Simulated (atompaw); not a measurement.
# Varying the PAW (atompaw) potential for bromine

Base potential:

| Property | Result |
| --- | --- |
| Element | Br (Z = 35) |
| Generator | atompaw 4.2.0.5 |
| Type | PAW |
| Functional | PBE |
| Relativity | scalar-relativistic |
| Frozen core | [Ar] 3d10 |
| Valence charge | 7 |
| Reference configuration | 4s1 4p6 |
| Partial waves | 4s (bound): rc 1.50 bohr; 4s channel at -1.1 Ry: rc 1.70 bohr; 4p (bound): rc 1.70 bohr; 4p channel at 2.9 Ry: rc 1.70 bohr; 4d channel at 0.2 Ry: rc 1.45 bohr |
| Local potential | troulliermartins scheme with l = 3 at 0.5 Ry, radius 1.40 bohr |
| Core correction | smooth core density matched at 0.90 bohr |
| Augmentation charge | gaussian compensation charge, radius 1.55 bohr; PAW radius 1.70 bohr; waves and projectors: custom rrkj vanderbiltortho |

All-electron outer shells of the reference configuration (PBE, scalar-relativistic, ld1.x):

```json
{"shell": "3p", "level (eV)": "-175.07", "outermost node (bohr)": "0.21", "outermost maximum (bohr)": "0.48"}
{"shell": "3d", "level (eV)": "-68.27", "outermost node (bohr)": "–", "outermost maximum (bohr)": "0.43"}
{"shell": "4s", "level (eV)": "-20.93", "outermost node (bohr)": "0.67", "outermost maximum (bohr)": "1.41"}
{"shell": "4p", "level (eV)": "-8.46", "outermost node (bohr)": "0.70", "outermost maximum (bohr)": "1.66"}
```

Cutoffs, loose and tight: the cutoffs (Ry, on a coarse ladder) from which the occupation-weighted sum of valence levels, in a spherical-Bessel basis at the reference potential, stays within 10 and 1 mRy of its value at 400 Ry. They see the waves, projectors and local potential, not the compensation charge or the core. A dash means not determined.

A true bound ghost makes a file unfit for plane-wave use even where its test errors are small: the radial tests pick states by their node count and pass the ghost by.

```csv
change,outcome,"cutoff, loose","cutoff, tight",bound ghosts
base,generated,18 Ry,35 Ry,s
"local potential troulliermartins scheme with l = 3 at 0.5 Ry, radius 0.98 bohr",failed: atompaw: The overlap operator has at least one negative eigenvalue!,–,–,–
wave 4d channel at 0.2 Ry: rc 1.45 bohr becomes 4d channel at 0.2 Ry: rc 1.54 bohr,generated,18 Ry,35 Ry,s
wave 4p channel at 2.9 Ry: rc 1.70 bohr becomes 4p channel at 2.6 Ry: rc 1.70 bohr,generated,18 Ry,35 Ry,s
"augmentation gaussian compensation charge, radius 1.55 bohr; PAW radius 1.70 bohr; waves and projectors: custom polynom vanderbiltortho",failed: atompaw: The overlap operator has at least one negative eigenvalue!,–,–,–
"augmentation gaussian compensation charge, radius 1.20 bohr; PAW radius 1.70 bohr; waves and projectors: custom rrkj vanderbiltortho",generated,18 Ry,35 Ry,s
```

Task: What comes out with this change to the base: all radii scaled by about 1.08 (s 1.62, p 1.84, d 1.58 bohr); local potential troulliermartins scheme with l = 3 at 0.5 Ry, radius 1.52 bohr; augmentation gaussian compensation charge, radius 1.68 bohr; PAW radius 1.84 bohr; waves and projectors: custom rrkj vanderbiltortho; core correction smooth core density matched at 0.98 bohr?

Result: outcome: generated; cutoff, loose: 18 Ry; cutoff, tight: 25 Ry; bound ghosts: s.

Time and hardware: 7 timed runs behind this (2 unconverged or failed) lasted 7.4 to 9 s of wall time each (median 7.6 s), on one thread (processor not recorded).
